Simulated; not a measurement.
Reactions of H$_{4}$OSeSi (`O[SiH2][SeH]`).

Calculated with an electronic-structure code (gas phase, PBE0-D4/def2-TZVP geometries, no zero-point term in ΔE). CBS: MP2 limit from def2 TZ/QZ plus the TZ coupled-cluster correction, frozen cores. This one scheme is used for every species, atoms too. Functionals use def2-TZVPP. No spin–orbit coupling; open shells (•) take unrestricted orbitals. Spin–orbit coupling would lower the free atoms: a little for O, Si; clearly for Se. For As, Ga, Se outer-core shells are correlated without core-valence functions, so the limit isn't a true one: a few kJ/mol of doubt a bond, and 10 to 20 or more in all where bonds break to atoms. Scalar relativity is left out up to krypton. Each species was taken in one conformer, which may not be the lowest.

```json
{"reaction": "`O[SiH2][SeH]` + `C#CSC` → `CSC#C[SeH]` + `O[SiH3]`", "CCSD(T)/CBS(def2) (kJ/mol)": "?"}
{"reaction": "`O[SiH2][SeH]` + `FC1([SiH3])BO1` → `O[SiH2][Se][SiH3]` + `FC1BO1`", "CCSD(T)/CBS(def2) (kJ/mol)": "-81"}
{"reaction": "`O[SiH2][SeH]` → `[OH]`• + `[SiH2][SeH]`•", "CCSD(T)/CBS(def2) (kJ/mol)": "539"}
{"reaction": "`O[SiH2][SeH]` → `O[SiH]` + H₂Se", "CCSD(T)/CBS(def2) (kJ/mol)": "?"}
{"reaction": "`O[SiH2][SeH]` + `[AsH3]` → `O[SiH2][AsH2]` + H₂Se", "CCSD(T)/CBS(def2) (kJ/mol)": "43"}
{"reaction": "`O[SiH2][SeH]` + `[NH2][GaH][OH]` → `[NH2][GaH][O][SiH2]O` + H₂Se", "CCSD(T)/CBS(def2) (kJ/mol)": "-66"}
{"reaction": "`O[SiH2][SeH]` + `C[SiH](O)F` → `C[SiH](F)O[SiH2]O` + H₂Se", "CCSD(T)/CBS(def2) (kJ/mol)": "-63"}
{"reaction": "`O[SiH2][SeH]` → 4 H• + O• + Se• + Si•", "CCSD(T)/CBS(def2) (kJ/mol)": "2231"}
```

Task: Fill in the missing values. (An estimate is asked.)

Result: the program gave: `O[SiH2][SeH]` + `C#CSC` → `CSC#C[SeH]` + `O[SiH3]`: +106.6 kJ/mol; `O[SiH2][SeH]` → `O[SiH]` + H₂Se: +254.1 kJ/mol.

Largest T1 diagnostic: 0.016, for `O[SiH]`.

Wall-clock times of runs on species here (2 to 13 atoms): PBE0-D4/def2-TZVPP single point (17 runs), 0.3 to 3.8 s each on 2 to 4 threads, plus one NVIDIA H100 GPU for one of the runs; PBE0-D4/def2-TZVP vibrational analysis (14 runs), 2.7 s to 2.8 min each on 2 to 4 threads. They ran on various AMD EPYC, Arm Neoverse and Intel Xeon processors (where recorded). Some hosts and some GPUs were shared, so the times are rough. The program was a development build.
